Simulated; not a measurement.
The gradient vanishes at this geometry of CH5AlO2, reached from a start meant as Al(Me)(OH)2.

```xyz
9

Al     0.3152     0.0000     0.0000
C     -1.5916    -0.0002     0.0000
H     -2.6636    -0.0003     0.0000
H     -1.1835     1.0143     0.0000
H     -1.1833    -1.0145     0.0000
O      1.1006    -1.5087     0.0000
H      2.0531    -1.6193     0.0000
O      1.1003     1.5090     0.0000
H      2.0528     1.6197     0.0000
```
Charge 0, spin multiplicity 1.

Problem. A frequency calculation with frozen-core MP2/def2-TZVP, restricted follows. What does it show?

Solution. Saddle of order 2, 1312i, 154i cm⁻¹. Vibrational wavenumbers (cm⁻¹): 1312i, 154i, 113, 238, 250, 262, 314, 337, 577, 626, 661, 721 (the lowest ones). The lowest imaginary mode moves mainly H4, H5. Stepping along it and relaxing lowers the energy by 61.9 kcal/mol: the planar methyl group turns pyramidal (the short Al1–H4 and Al1–H5 contacts are lost), SMILES [CH3][Al]([OH])[OH], and the point group is then Cs (very flat minimum (lowest mode 5 cm⁻¹; its symmetry is not resolved)). Another start of this set ends 0.22 kcal/mol lower than the final point (same bonds; that end against this one: another conformation, H–O–Al–O torsions 0/180° against 1°). The drop is so large because the start was a flat drawing: symmetry held the four-coordinate carbon planar, and it becomes tetrahedral on the way down.
